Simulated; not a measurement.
Isolated molecules relaxed with PBE0-D4/def2-TZVP; ΔE leaves out vibrations. CCSD(T)/CBS adds triple-zeta CCSD(T) − MP2 to the extrapolated MP2 energy (def2 sets, frozen cores). This one scheme is used for every species. Double bonds are as drawn, so ΔE can hold a change between cis and trans. DFT in def2-TZVPP. B3LYP here is the variant with VWN-RPA as its local correlation; programs differ in this. Each species was taken in one conformer, which may not be the lowest.

Reaction (redistribution): `N#C[SiH](F)F` + `[SiH3]/C=C\[SiH2]Cl` → `F[SiH](F)/C=C\[SiH3]` + `N#C[SiH2]Cl`

`N#C[SiH](F)F`:

Cartesian coordinates in Å:
```
N 1.367 1.947 0.506
C 0.709 1.031 0.276
Si -0.283 -0.460 -0.142
F -1.650 0.037 -0.742
F -0.560 -1.234 1.200
H 0.417 -1.320 -1.098
```

`[SiH3]/C=C\[SiH2]Cl`:

Cartesian coordinates in Å:
```
Si -1.195 -0.740 -1.188
C 0.341 0.323 -1.160
C 1.048 0.685 -0.084
Si 0.707 0.214 1.685
Cl -1.032 1.102 2.345
H -1.465 -1.302 0.158
H -1.004 -1.848 -2.163
H -2.357 0.075 -1.631
H 0.679 0.691 -2.131
H 1.916 1.330 -0.236
H 0.552 -1.248 1.867
H 1.810 0.717 2.538
```

`F[SiH](F)/C=C\[SiH3]`:

Z-matrix (Å, degrees):
```
Si
F 1 1.589
C 1 1.850 2 111.1
F 1 1.590 2 106.9 3 116.2
H 1 1.475 2 107.8 3 -128.1
C 3 1.338 1 126.3 2 -64.1
H 3 1.092 1 115.4 2 116.4
Si 6 1.868 3 125.8 1 0.8
H 6 1.091 3 117.7 1 -179.6
H 8 1.486 6 109.2 3 -5.1
H 8 1.486 6 109.7 3 -125.3
H 8 1.486 6 110.1 3 115.3
```

`N#C[SiH2]Cl`:

Cartesian coordinates in Å:
```
N -0.293 -0.737 -2.316
C -0.183 -0.405 -1.219
Si -0.033 0.110 0.547
Cl 1.664 1.214 0.748
H 0.058 -1.113 1.365
H -1.213 0.931 0.876
```

```
             level  ΔE (kJ/mol)  difference from CCSD(T)/CBS
            PBE-D4         -8.3                         -1.4
         r2SCAN-D4         -8.9                         -2.0
           PBE0-D4         -8.5                         -1.6
          B3LYP-D4         -8.2                         -1.3
           ωB97X-V         -9.4                         -2.5
           ωB97M-V         -8.8                         -1.9
            B2PLYP         -8.9                         -2.0
               PBE        -10.0                         -3.1
            r2SCAN         -9.4                         -2.5
              PBE0        -10.2                         -3.3
             B3LYP        -10.9                         -4.0
     HF/def2-TZVPP        -10.7                         -3.8
    MP2/def2-TZVPP         -5.5                          1.4
SCS-MP2/def2-TZVPP         -6.3                          0.6
   CCSD/def2-TZVPP         -7.7                         -0.8
CCSD(T)/def2-TZVPP         -7.0                         -0.1
     HF/def2-QZVPP        -10.3                         -3.4
    MP2/def2-QZVPP         -5.3                          1.6
SCS-MP2/def2-QZVPP         -6.1                          0.8
      HF/CBS(def2)        -10.2                         -3.3
     MP2/CBS(def2)         -5.4                          1.5
    CCSD/CBS(def2)         -7.6                         -0.7
       CCSD(T)/CBS         -6.9                            0
```

Largest T1 diagnostic among the species: 0.013.

In def2-TZVPP, CCSD(T) changes the Hartree–Fock value by +3.7 kJ/mol (the triples alone add +0.7 kJ/mol) and MP2 changes it by +5.2 kJ/mol.

CCSD(T)/CBS has its own doubt, a few kJ/mol and more with outer-core shells, so smaller differences from it don't rank the levels.

Wall times of runs on species here (6 to 12 atoms): PBE-D4/def2-TZVPP single point (4 runs), 1.7 to 2.8 s each on 2 to 4 threads, plus one NVIDIA H100 GPU for one of the runs; B3LYP-D4/def2-TZVPP single point (4 runs), 2.2 to 5.5 s each on 2 to 4 threads, plus one NVIDIA H100 GPU for one of the runs; B97M-V/def2-TZVPP single point (2 runs), 4.6 to 8.1 s each on 2 threads; MP2/def2-QZVPP single point (3 runs), 3.5 to 28 s each on 2 to 4 threads, plus one NVIDIA H100 GPU for one of the runs; CCSD(T)/def2-TZVPP single point (4 runs), 3.4 s to 2.9 min each on 2 to 4 threads, plus one NVIDIA H100 GPU for 2 of the runs; CCSD(T)/def2-QZVPP single point, 2.7 min on one NVIDIA H100 GPU, with 2 threads. They ran on AMD EPYC 7R13 or Arm Neoverse V2 (where recorded). Some hosts and some GPUs were shared with other jobs. The program was a development build.
